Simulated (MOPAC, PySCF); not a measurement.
Mo3O9 started as a ring, neutral singlet in the gas phase. The multiplicity was assumed; other spin states weren't computed. In the def2 sets core potentials replace the inner electrons of Mo. The geometry has D3h symmetry (within 0.05 Å) and had no frequency check at the DFT level, so a distortion to lower symmetry isn't ruled out.

Cartesian coordinates (Å):
```xyz
12

Mo     2.0349    -0.0025    -0.0010
Mo    -1.0152     1.7635     0.0018
Mo    -1.0196    -1.7610    -0.0012
O      0.8529     1.4731    -0.0003
O     -1.7022     0.0021    -0.0012
O      0.8494    -1.4752    -0.0013
O      3.0294    -0.0043     1.3540
O      3.0288    -0.0032    -1.3565
O     -1.5102     2.6221     1.3593
O     -1.5126     2.6279    -1.3512
O     -1.5177    -2.6213     1.3541
O     -1.5180    -2.6212    -1.3565
```
Charge 0, spin multiplicity 1.

All levels are single points at this geometry (r2SCAN-D4/def2-SVP); Pople sets use spherical d functions. Orbital energies aren't observables, and empty levels follow the basis.

| level | HOMO (eV) | LUMO (eV) | gap (eV) | dipole (D) | vertical IE, Delta-SCF (eV) |
|---|---|---|---|---|---|
| B3LYP-D3(BJ)/def2-SVP in PySCF | -9.81 | -4.54 | 5.27 | 0.00 | – |
| PBE-D3(BJ)/def2-SVP in PySCF | -8.40 | -4.90 | 3.50 | 0.00 | – |
| TPSSh-D3(BJ)/def2-SVP in PySCF | -9.21 | -4.69 | 4.52 | 0.00 | – |
| B3LYP/6-31G* (LANL2DZ on Mo) in PySCF | -9.70 | -4.68 | 5.02 | 0.00 | – |
| PBE/6-31G* (LANL2DZ on Mo) in PySCF | -8.30 | -5.00 | 3.30 | 0.00 | – |
| HF/6-31G* (LANL2DZ on Mo) in PySCF | -14.35 | -1.58 | 12.77 | 0.00 | – |
| AM1 in MOPAC | -13.29 | -3.26 | 10.03 | 0.00 | – |
| PM6 in MOPAC | -11.71 | -3.75 | 7.96 | 0.00 | – |
| PM7 in MOPAC | -12.07 | -1.41 | 10.66 | 0.00 | – |
